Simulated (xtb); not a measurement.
C4H9OSn, charge +1, singlet, geometry from GFN2-xTB (such geometries of metal compounds can be far from the true shape). Base run: GFN1-xTB (xtb).

Geometry (Å):
```xyz
15

Sn     0.5786     0.9904     0.9960
O     -0.1395    -0.2388    -0.2402
C     -0.6930    -1.1862    -1.1930
C      0.3575    -2.2662    -1.4114
C     -1.9637    -1.7521    -0.5742
C     -0.9838    -0.4149    -2.4729
H      0.0027    -3.0102    -2.1184
H      0.5792    -2.7529    -0.4607
H      1.2697    -1.8106    -1.7988
H     -1.7193    -2.2438     0.3683
H     -2.4287    -2.4717    -1.2415
H     -2.6645    -0.9392    -0.3798
H     -0.0585     0.0226    -2.8499
H     -1.6943     0.3849    -2.2599
H     -1.4024    -1.0711    -3.2304
```
Charge +1, spin multiplicity 1.
All else is at xtb's defaults.
Base energy -20.10919 Eh.

Variants of this job, named by their change:

```
change                        ΔE vs base (eV)  SCF cycles
----------------------------  ---------------  ----------
base                                     0.00          10
charge = 3; multiplicity = 1            44.25          10
charge = 2; multiplicity = 2            19.30          10
charge = 0; multiplicity = 2           -10.21           9
charge = 2; multiplicity = 4            25.68          12
charge = 1; multiplicity = 3             4.79          10
charge = 1; multiplicity = 5            13.10          17
```

All states are at the same geometry, so the differences are vertical. In GFN-xTB differences between charges lack an empirical shift and aren't ionisation energies, and spin states lack spin polarisation.
